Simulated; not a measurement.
A set of 12 reactions (substitution), with CCSD(T)/CBS values in kJ/mol:

```json
{"reaction": "`C[BH][AlH2]` + `OC[SeH]` → `COC[SeH]` + `[BH2][AlH2]`", "ΔE": "81.8"}
{"reaction": "`C/N=C(\\C)S` + `CC(=N)N` → `C/N=C(\\C)N` + `C/N=C/S`", "ΔE": "44.4"}
{"reaction": "`CC#CC[SiH3]` + `N[SiH](F)S` → `CS[SiH](N)F` + `C#CC[SiH3]`", "ΔE": "31.8"}
{"reaction": "`COC` + `NBOCF` → `CNBOCF` + CH₃OH", "ΔE": "-1.8"}
{"reaction": "`O=[CH][GeH2][AlH2]` + `OC(F)(F)F` → `O=COC(F)(F)F` + `[AlH2][GeH3]`", "ΔE": "-15.2"}
{"reaction": "`C=CCCCC` + `[AlH2][SH]` → `C[S][AlH2]` + `C=CCCC`", "ΔE": "19.1"}
{"reaction": "`B/C=C(\\F)Cl` + H–F → `F/C=C(\\F)Cl` + BH₃", "ΔE": "156.1"}
{"reaction": "`OCC1=CB1` + `NBO` → `OBNCO` + `B1C=C1`", "ΔE": "31.8"}
{"reaction": "`CC#COC` + `C=N` → `C=NC#CC` + CH₃OH", "ΔE": "-42.9"}
{"reaction": "`N=C(O)BN` + `[OH][InH2]` → `N=C(O)[O][InH2]` + `BN`", "ΔE": "30.7"}
{"reaction": "`ClBCCl` + HCl → `ClCCl` + `BCl`", "ΔE": "78.3"}
{"reaction": "`CCO[SiH2]Cl` + `CC(O)(O)F` → `COC(C)(O)F` + `CO[SiH2]Cl`", "ΔE": "66.8"}
```

Isolated molecules relaxed with PBE0-D4/def2-TZVP; ΔE leaves out vibrations. CCSD(T)/CBS adds triple-zeta CCSD(T) − MP2 to the extrapolated MP2 energy (def2 sets, frozen cores). This one scheme is used for every species. Double bonds are as drawn, so ΔE can hold a change between cis and trans. DFT in def2-TZVPP. B3LYP here is the variant with VWN-RPA as its local correlation; programs differ in this. def2 core potentials past Kr. For Ge, In, Se outer-core shells are correlated without core-valence functions, which leaves a few kJ/mol of doubt a bond. Scalar relativity is left out up to krypton. Each species was taken in one conformer, which may not be the lowest.

Problem. Give the mean, mean absolute and largest difference (level minus CCSD(T)/CBS, kJ/mol) for: r2SCAN-D4, PBE0-D4, B3LYP-D4, B2PLYP, r2SCAN, PBE0, B3LYP, MP2/def2-TZVPP, SCS-MP2/def2-TZVPP, MP2/def2-QZVPP, SCS-MP2/def2-QZVPP, HF/CBS(def2), MP2/CBS(def2), CCSD/CBS(def2). (An estimate is asked.)

Solution. Computed: 
| level | mean | mean absolute | largest |
| --- | --- | --- | --- |
| r2SCAN-D4 | -1.1 | 4.2 | -8.8 |
| PBE0-D4 | -0.5 | 3.6 | -8.8 |
| B3LYP-D4 | -2.6 | 4.2 | -9.7 |
| B2PLYP | -1.6 | 3.4 | -6.6 |
| r2SCAN | -1.2 | 4.5 | -8.6 |
| PBE0 | -0.7 | 4.7 | 8.5 |
| B3LYP | -2.8 | 5.5 | -14.4 |
| MP2/def2-TZVPP | 1.6 | 2.9 | 10.2 |
| SCS-MP2/def2-TZVPP | -1.1 | 2.7 | -5.2 |
| MP2/def2-QZVPP | 1.9 | 2.8 | 12.6 |
| SCS-MP2/def2-QZVPP | -0.7 | 1.4 | -3.7 |
| HF/CBS(def2) | -6.4 | 11.4 | -28.2 |
| MP2/CBS(def2) | 2.2 | 3.3 | 14.7 |
| CCSD/CBS(def2) | -0.1 | 1.1 | -3.6 |

The largest T1 diagnostic in the set is 0.017, for `[OH][InH2]` (customary mark 0.02).

CCSD(T)/CBS is a level of theory with its own doubt, and the functionals carry their triple-zeta basis error, so these figures describe this set and don't rank the functionals.

Wall-clock times of runs on species here (2 to 18 atoms): PBE0-D4/def2-TZVPP single point (47 runs), 0.15 to 15 s each on 2 to 4 threads, plus one NVIDIA H100 GPU for 2 of the runs; r2SCAN-D4/def2-TZVPP single point (47 runs), 0.5 to 18 s each on 2 to 4 threads, plus one NVIDIA H100 GPU for 2 of the runs; CCSD(T)/def2-QZVPP single point (14 runs), 0.75 s to 4.5 min each on 2 to 4 threads, plus one NVIDIA H100 GPU for 3 of the runs; PBE0-D4/def2-TZVP vibrational analysis (35 runs), 1.2 s to 6.1 min each on 2 to 4 threads, plus one NVIDIA H100 GPU for one of the runs. They ran on various AMD EPYC, Arm Neoverse and Intel Xeon processors (where recorded). Some hosts and some GPUs were shared, so the times are rough. The program was a development build.
